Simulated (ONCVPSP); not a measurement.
# promethium (Pm): variants of one ONCV potential

Base potential:

```json
{"Element": "Pm (Z = 61)", "Generator": "ONCVPSP 4.0.1", "Type": "optimised norm-conserving Vanderbilt (ONCV)", "Functional": "PBE", "Relativity": "scalar-relativistic", "Frozen core": "[Xe]", "Valence charge": "7", "Reference configuration": "4f5 6s1 (charge +1)", "Partial waves": "6s: rc 3.40 bohr, ncon 4, nbas 7, qcut 1.7 1/bohr, 1 projector; p scattering state at 0.24 Ha: rc 3.70 bohr, ncon 3, nbas 8, qcut 2.6 1/bohr, 2 projectors, debl 4 Ha; d scattering state at 0.03 Ha: rc 2.75 bohr, ncon 4, nbas 7, qcut 3.3 1/bohr, 2 projectors, debl 3.4 Ha; 4f: rc 1.15 bohr, ncon 4, nbas 8, qcut 16.1 1/bohr, local", "Local potential": "the f channel", "Core correction": "Teter function, fcfact 4.25, rcfact 1.25"}
```

In the p channel the program set the typed energies aside and used 0.050, 4.050 Ha. In the d channel the program set the typed energies aside and used 0.050, 3.450 Ha.

All-electron outer shells of the reference configuration (PBE, scalar-relativistic, ld1.x):

```json
{"shell": "6s", "level (eV)": "-8.31", "outermost node (bohr)": "1.73", "outermost maximum (bohr)": "3.50"}
{"shell": "4f", "level (eV)": "-8.15", "outermost node (bohr)": "–", "outermost maximum (bohr)": "0.64"}
```

Cutoffs, loose and tight: the cutoffs (Ha) at which the residual kinetic energy of the hardest occupied pseudo-wave falls to 1 and 0.1 mHa per electron. They do not see the model core or the augmentation charge, which bear on the density cutoff. Test errors are all-electron minus pseudo excitation energies from the reference, over the configurations 4f5 6s2; 4f5 6s0; 4f4 6s0; 4f5 5d1 6s0. A dash means not determined; rows that change the core or the reference have their own tests.

A true bound ghost makes a file unfit for plane-wave use even where its test errors are small: the radial tests pick states by their node count and pass the ghost by. Where a test does run into it, the solver fails or the error is huge.

| change | outcome | cutoff, loose | cutoff, tight | bound ghosts | GHOST(+) flags above zero | largest test error (meV) |
| --- | --- | --- | --- | --- | --- | --- |
| base | generated, projector energies reset by the program | 101 Ha | 112 Ha | s, p, d | s, p | tests left out (the all-electron energies of this program are off by 10 to 40 meV for near-neutral 4f atoms) |
| s: qcut 1.3; p: qcut 2; d: qcut 2.5; f: qcut 12.2 | generated, projector energies reset by the program | 92 Ha | 201 Ha | s, p, d | p | tests left out (the all-electron energies of this program are off by 10 to 40 meV for near-neutral 4f atoms) |
| s: qcut 1.4; p: qcut 2.2; d: qcut 2.8; f: qcut 13.5 | generated, projector energies reset by the program | 83 Ha | 107 Ha | s, p, d | none | tests left out (the all-electron energies of this program are off by 10 to 40 meV for near-neutral 4f atoms) |
| s: qcut 1.5; p: qcut 2.3; d: qcut 2.9; f: qcut 14.3 | generated, projector energies reset by the program | 89 Ha | 97 Ha | s, p, d | s | tests left out (the all-electron energies of this program are off by 10 to 40 meV for near-neutral 4f atoms) |
| f: qcut 16.3 | generated, projector energies reset by the program | 102 Ha | 114 Ha | s, p, d | p | tests left out (the all-electron energies of this program are off by 10 to 40 meV for near-neutral 4f atoms) |
| s: qcut 2; p: qcut 3.1; d: qcut 3.9; f: qcut 18.9 | failed: ERROR pspot: first pseudo wave function has node, program will stop | – | – | – | – | – |
| s: qcut 2.1; p: qcut 3.3; d: qcut 4.1; f: qcut 20.2 | failed: ERROR pspot: first pseudo wave function has node, program will stop | – | – | – | – | – |
| s: qcut 2.3; p: qcut 3.5; d: qcut 4.5; f: qcut 22 | failed: ERROR pspot: first pseudo wave function has node, program will stop | – | – | – | – | – |
| s: qcut 2.5; p: qcut 3.8; d: qcut 4.8; f: qcut 23.4 | failed: ERROR pspot: first pseudo wave function has node, program will stop | – | – | – | – | – |

(1) What comes out with this change to the base: s: qcut 1.8; p: qcut 2.8; d: qcut 3.5; f: qcut 17.3?

(2) What comes out with this change to the base: s: qcut 1.1; p: qcut 1.7; d: qcut 2.1; f: qcut 10.3?

Answers

(1) outcome: generated, projector energies reset by the program; cutoff, loose: 108 Ha; cutoff, tight: 120 Ha; bound ghosts: s, p; GHOST(+) flags above zero: p, d; largest test error (meV): tests left out (the all-electron energies of this program are off by 10 to 40 meV for near-neutral 4f atoms).

(2) outcome: generated, projector energies reset by the program; cutoff, loose: 201 Ha; cutoff, tight: 263 Ha; bound ghosts: s, p; GHOST(+) flags above zero: p, d; largest test error (meV): tests left out (the all-electron energies of this program are off by 10 to 40 meV for near-neutral 4f atoms).

Time and hardware: 11 timed runs behind this (4 unconverged or failed) lasted 0.66 to 7.6 s of wall time each (median 7 s), on one thread (processor not recorded).
